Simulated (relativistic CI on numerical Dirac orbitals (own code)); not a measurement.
Radial Dirac CI calculation of Er III.

Command:

```sh
python run_levels.py task.json out
```

Input:

```
atom Er  Z=68  charge=2  electrons=66
nucleus A=166  rms_radius_fm=5.2516
hamiltonian dirac-coulomb  breit=on  qed=on  c_scale=1
orbitals kli  potential=per-configuration
slater_scale 1
correlation none
mixing on
grid step=0.0125 r_max=86.5
scf mixing=0.4 start=green max_iterations=150 tolerance=0.0001 node_fill=0.05
configurations
  [Xe] 4f12
  [Xe] 4f11 6s
  [Xe] 4f11 6p
end
```

Output:

```
SCF 1: [Xe] 4f12
 iter      energy (Ha)   residual   last orbital (Ha)
    1    -13057.019820   3.24e+00     -3.43351
    2    -13090.314496   6.04e-01     -2.04878
    3    -13091.264576   2.70e-01     -1.82970
    4    -13091.522391   1.99e-01     -1.79236
    5    -13091.594015   2.14e-02     -1.75457
    6    -13091.582964   2.16e-02     -1.76657
    7    -13091.589443   2.41e-03     -1.77122
    8    -13091.589321   1.48e-03     -1.77073
    9    -13091.589026   5.48e-05     -1.77053
SCF 2: [Xe] 4f11 6s
 iter      energy (Ha)   residual   last orbital (Ha)
    1    -13062.210988   2.99e+00     -1.13271
    2    -13090.154310   6.51e-01     -0.82279
    3    -13091.233003   2.48e-01     -0.74443
    4    -13091.467140   2.34e-01     -0.72444
    5    -13091.532605   1.53e-02     -0.70986
    6    -13091.533206   6.99e-03     -0.70975
    7    -13091.534539   1.34e-03     -0.70973
    8    -13091.534913   1.63e-04     -0.70939
    9    -13091.534927   8.06e-05     -0.70940
SCF 3: [Xe] 4f11 6p
 iter      energy (Ha)   residual   last orbital (Ha)
    1    -13062.194924   2.97e+00     -0.80119
    2    -13089.977095   6.51e-01     -0.60332
    3    -13091.068488   2.48e-01     -0.55443
    4    -13091.301401   2.24e-01     -0.54110
    5    -13091.362921   2.18e-02     -0.53222
    6    -13091.364974   7.12e-03     -0.53164
    7    -13091.366289   1.14e-03     -0.53164
    8    -13091.366626   1.27e-04     -0.53148
    9    -13091.366596   4.61e-05     -0.53148
orbital energies (Ha): 4p3/2 -11.9846  4d3/2 -7.1306  4d5/2 -6.8449  5s -2.7640  5p1/2 -1.9680  5p3/2 -1.7705  4f5/2 -1.0183  4f7/2 -0.9785
configuration averages (Ha): Dirac-Coulomb, Breit, QED
  4f12                        -13091.589026   12.783541    8.613157
  4f11 6s                     -13091.534927   12.787458    8.614366
  4f11 6p                     -13091.366596   12.787473    8.613872
levels: no., configuration, term, J, E (cm-1), weight
   1 4f11 6s                5I*  8                0.0  0.98
   2 4f11 6s                3I*  7             1248.1  0.68
   3 4f11 6s                5I*  7             6833.0  0.69
   4 4f11 6s                5I*  6             7228.7  0.61
   5 4f11 6s                5I*  5            10804.5  0.75
   6 4f11 6s                3I*  6            11194.9  0.56
   7 4f12                   3H   6            11552.8  0.99
   8 4f11 6s                5I*  4            13265.6  0.78
   9 4f11 6s                3I*  5            14274.2  0.62
  10 4f12                   3F   4            17662.6  0.52
  11 4f12                   3H   5            18508.5  1.00
  12 4f11 6s                5F*  5            18822.2  0.64
  13 4f11 6s                3F*  4            19651.7  0.45
  14 4f11 6s                3H*  6            22419.1  0.73
lowest total energy -13070.327877 Ha
end: converged
```

Against the reference input this run has: SCF tolerance 0.0001. The reference run ends at -13070.327893 Ha with Breit and QED terms.

With so few configurations and no correlation the model can put configurations in the wrong order; the tabulated ground configuration is [Xe] 4f12. Terms and fine structure of an open d or f shell near neutrality can be off by tens of per cent either way. Levels that differ in their count of f electrons can be misplaced by tens of thousands of cm⁻¹.
